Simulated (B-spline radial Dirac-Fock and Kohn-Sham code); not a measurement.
# How core holes in Mc decay

System: atomic moscovium, configuration 1s2 2s2 2p6 3s2 3p6 3d10 4s2 4p6 4d10 4f14 5s2 5p6 5d10 5f14 6s2 6p6 6d10 7s2 7p3 (predicted ground configuration).

Model: independent-particle radiative and Coulomb Auger rates from relativistic LDA hole-state orbitals, with Dirac-Fock energies. Program: a radial finite-basis atomic code.

Partial widths are in eV. Coster-Kronig decay leaves a hole in the same principal shell; its rates are the weakest part of the model, often 1.5 to 2.5 times too large and more for N holes. Holes without an open Auger channel, or with an unreliable SCF state, are not listed.

```
      hole  radiative  Auger  Coster-Kronig  total  fluorescence yield  lifetime (fs)
    K (1s)        216   3.81              0    220               0.983        0.00300
   L1 (2s)       8.65   2.67           11.3   22.6               0.383         0.0291
L2 (2p1/2)       12.9   3.25           4.05   20.2               0.638         0.0326
L3 (2p3/2)       10.1   6.19              0   16.3               0.620         0.0405
   M1 (3s)      0.567   2.24           19.1   21.9              0.0259         0.0301
M2 (3p1/2)      0.501   2.27           14.7   17.5              0.0286         0.0376
M3 (3p3/2)      0.539   4.12           13.7   18.3              0.0294         0.0359
M4 (3d3/2)      0.767   5.62          0.777   7.17               0.107         0.0919
M5 (3d5/2)      0.681   6.10              0   6.78               0.100         0.0971
   N1 (4s)     0.0546  0.991           15.4   16.4             0.00333         0.0401
N2 (4p1/2)     0.0580   1.05           34.5   35.6             0.00163         0.0185
N3 (4p3/2)     0.0321   1.35           10.2   11.6             0.00277         0.0568
N4 (4d3/2)     0.0240   1.60           5.76   7.39             0.00325         0.0891
N5 (4d5/2)     0.0194   1.78           5.54   7.34             0.00264         0.0896
N6 (4f5/2)   0.000960   1.56        0.00952   1.57            0.000611          0.419
N7 (4f7/2)   0.000802   1.70              0   1.70            0.000472          0.387
```

Values without a named source are computed, but for edge energies of neutral atoms, which are taken from tables.
